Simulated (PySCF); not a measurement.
An unknown is described by computed data only.

Formula: C6H5BCl2.

* 13C NMR: chemical shifts (computed TMS as zero) by class: 143.9 (2 C), 141.7 (1 C), 137.0 (1 C), 133.3 (2 C) ppm [GIAO PBE0/pcSseg-1]
* 1H NMR: chemical shifts (computed TMS as zero) by class: 8.41 (2 H), 7.74 (1 H), 7.61 (2 H) ppm [GIAO PBE0/pcSseg-1]
* Triplet: lowest triplet excitation (Tamm–Dancoff): 3.58 eV [TDA PBE0/def2-SVPD]
* NMR, other nuclei: isotropic shieldings of nuclei other than C and H, by class: 44 (1 B), 722 (2 Cl) ppm [GIAO PBE0/pcSseg-1]
* UV, first state: lowest singlet excitation: 4.59 eV (270 nm, f = 0.018) [TDDFT PBE0/def2-SVPD]
* Dipole: 2.59 D [PBE0/def2-SVPD]
* Rotational structure: rotational constants A, B, C: 2.054, 0.769, 0.560 GHz [PBE0-D3(BJ)/def2-SVP]
* Polarisability: 111.3 au [PBE0/def2-SVPD]
* UV, strongest line: among the 10 lowest singlet transitions: S8 at 6.62 eV (187 nm, f = 0.424) [TDDFT PBE0/def2-SVPD]
* Valence photoelectron: vertical ionisation energy: 9.55 eV [ΔSCF PBE0/def2-SVPD]

The electronic properties come from PySCF, for the isolated species, density fitting. Levels stand in brackets. Isolated species at its PBE0-D3(BJ)/def2-SVP geometry, gas phase. Each NMR value is the plain mean over a class of atoms that symmetry, rotation or inversion makes alike.

**Question.** Give a SMILES that accounts for the data.

**Answer.** Numbering: `[Cl:1][B:2]([Cl:3])[c:4]1[cH:5][cH:6][cH:7][cH:8][cH:9]1`. 6 carbons fall into 4 classes; from least to most shielded: aromatic CH carbon [C5/C9] (143.9 ppm, 2 C), aromatic CH carbon [C7] (141.7 ppm), substituted aromatic carbon [C4] (137.0 ppm), aromatic CH carbon [C6/C8] (133.3 ppm, 2 C). Hydrogen classes from least to most shielded: 2 H on the ortho carbons, C5/C9 (8.41 ppm), 1 H on the para carbon, C7 (7.74 ppm), 2 H on the meta carbons, C6/C8 (7.61 ppm). The other shieldings belong to: 44 ppm, three-coordinate boron [B2]; 722 ppm, chlorine bonded to B [Cl1/Cl3]. S1 is mainly HOMO→LUMO (weight 0.91); the largest Löwdin shares of the orbital it empties are 0.20 on each of 4 atoms of one kind (aromatic CH carbon), of the orbital it fills 0.27 on the three-coordinate boron, 0.12 on the substituted aromatic carbon and 0.12 on an aromatic CH carbon. The optimised geometry has point group C2v and is an asymmetric top. Structure: `ClB(Cl)c1ccccc1` (phenyldichloroborane). The assignments are read from this structure; whether some other isomer fits the data as well wasn't checked.

Shape of the structure used: `[Cl:1][B:2]([Cl:3])[c:4]1[cH:5][cH:6][cH:7][cH:8][cH:9]1`: Cl1–B2–C4–C5 -179°.

Wall time of the runs with 14 atoms in the input: PBE0/pcSseg-1 NMR shielding, 32 s; PBE0-D3(BJ)/def2-SVP geometry optimisation, 98 s; TDDFT PBE0/def2-SVPD, 2.9 min. They ran on one thread (processor not recorded). Each time covers all that its run computed.
